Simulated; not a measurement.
Q: Isoelectronic series with 37 electrons, each ion in its NIST ground configuration. Calculated with a radial shooting solver on a logarithmic mesh with Libxc functionals: scalar-relativistic Kohn-Sham, PBE, spin-polarised, spherical densities, finite nucleus; open shells are filled with parallel spins first (spin-orbit coupling, left out, can overturn this in heavy ions); Fermi nuclear charge, rms radius of each element as measured or else 0.836 A^(1/3) + 0.57 fm. Total energies (hartree) and orbital eigenvalues (eV):

| ion | configuration | E (hartree) | 4p down | 4p up | 4s down |
|---|---|---|---|---|---|
| Rb | [Kr] 5s1 | -2981.17407 | -15.8594 | -15.9484 | -31.8089 |
| Mo5+ | [Kr] 4d1 | -4043.35105 | -99.9055 | -100.9131 | -126.9981 |
| Ag10+ | [Kr] 4d1 | -5286.02075 | -237.2295 | -238.6681 | -277.0766 |
| Te15+ | [Kr] 4d1 | -6712.77111 | -421.1434 | -422.9484 | -475.7059 |
| La20+ | [Kr] 4d1 | -8328.6658 | -650.7878 | -652.9348 | -722.7229 |
| Sm25+ | [Kr] 4d1 | -10139.8346 | -926.1888 | -928.6667 | -1019.033 |
| Ho30+ | [Kr] 4d1 | -12153.6533 | -1247.745 | -1250.549 | -1366.138 |
| Hf35+ | [Kr] 4d1 | -14378.7853 | -1616.078 | -1619.207 | -1766.026 |
| Ir40+ | [Kr] 4d1 | -16825.6247 | -2031.977 | -2035.432 | -2221.208 |
| Pb45+ | [Kr] 4d1 | -19506.3657 | -2496.375 | -2500.160 | -2734.761 |
| Fr50+ | [Kr] 4d1 | -22435.4868 | -3010.344 | -3014.462 | -3310.443 |
| Bk60+ | [Kr] 4d1 | -29115.3600 | -4191.944 | -4196.748 | -4668.171 |
| No65+ | [Kr] 4d1 | -32914.3474 | -4862.413 | -4867.571 | -5463.187 |
| Bh70+ | [Kr] 4d1 | -37062.1663 | -5588.132 | -5593.653 | -6347.211 |

Estimate the row of U55+ ([Kr] 4d1).

A: E (hartree) -25630.8540; 4p down -3575.088; 4p up -3579.546; 4s down -3952.925.

Timing: 15 timed runs behind this took 0.22 to 0.26 s of wall time each (median 0.24 s), on one thread (processor not recorded).
